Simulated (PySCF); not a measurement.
## Radial density of Mt⁶³⁺ (meitnerium, charge +63)

UHF, [Kr] 4d10, closed-shell 1S. All numbers are calculated (PySCF 2.14, scalar relativity by spin-free X2C-1e, in an even-tempered Gaussian basis (18 s from 10 bohr⁻², ratio 2.5; 14 p from 14 bohr⁻², ratio 2.5; 8 d from 14 bohr⁻², ratio 2.5; 4 f from 64 bohr⁻², ratio 2.7; 3 g from 96 bohr⁻², ratio 2.7)).

| r (bohr) | 4πr²ρ (e/bohr) |
| --- | --- |
| 0.0108 | 146.6 |
| 0.0181 | 165.9 |
| 0.0304 | 227.2 |
| 0.0512 | 181.2 |
| 0.0861 | 212.6 |
| 0.145 | 111.1 |
| 0.244 | 104.8 |
| 0.410 | 13.99 |
| 0.690 | 0.02953 |

Densities and radii are taken from the X2C orbitals without a picture-change correction, which distorts them close to the nucleus.

Spin-orbit coupling, which splits the p, d and f shells strongly at this Z, is absent.
